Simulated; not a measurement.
Wavefunction ladder for C2H10AlP (`[CH3][AlH-]([CH3])[PH3+]`)

```xyz
14

C    -1.835   -0.827   -0.051
Al    0.127   -0.787    0.159
C     0.910   -0.010    1.795
P     0.702    1.058   -1.512
H    -2.149   -1.045   -1.076
H    -2.258   -1.617    0.580
H    -2.313    0.108    0.256
H     0.990   -1.884   -0.638
H     0.793   -0.711    2.631
H     1.983    0.187    1.702
H     0.422    0.922    2.097
H     2.063    1.370   -1.709
H     0.217    2.376   -1.372
H     0.347    0.861   -2.862
```

Total charge 0; spin multiplicity 1. All single points use the PBE0-D4/def2-TZVP geometry. It is one conformer, not always the lowest. Frozen core, restricted reference, the Gaussian-basis code of the program. CBS rows extrapolate triple and quadruple zeta; past MP2 they add the triple-zeta difference.

| basis | HF (Eh) | MP2 corr. |
| --- | --- | --- |
| def2-SVP | -663.97051 | -0.50239 |
| def2-TZVPP | -664.26325 | -0.62545 |
| def2-QZVPP | -664.28468 | -0.66689 |

Task: Estimate the CCSD correlation energy and the (T) correction in each basis where they were run (hartree).

Result: 
```tsv
basis	CCSD corr.	(T)
def2-SVP	-0.57506	-0.01504
def2-TZVPP	-0.69352	-0.02512
CBS(def2)	-0.76564	as TZ
```

Wall times of runs on this molecule (14 atoms): PBE0-D4/def2-SVP single point, 1.1 s; PBE0-D4/def2-TZVPP single point, 3.4 s; PBE0-D4/def2-QZVPP single point, 10 s; MP2/def2-QZVPP single point, 27 s; PBE0-D4/def2-TZVP relaxation, 77 s; PBE0-D4/def2-TZVP vibrational analysis, 3 min. They ran on 4 threads of Arm Neoverse V1. The hosts were shared, and the program was a development build.
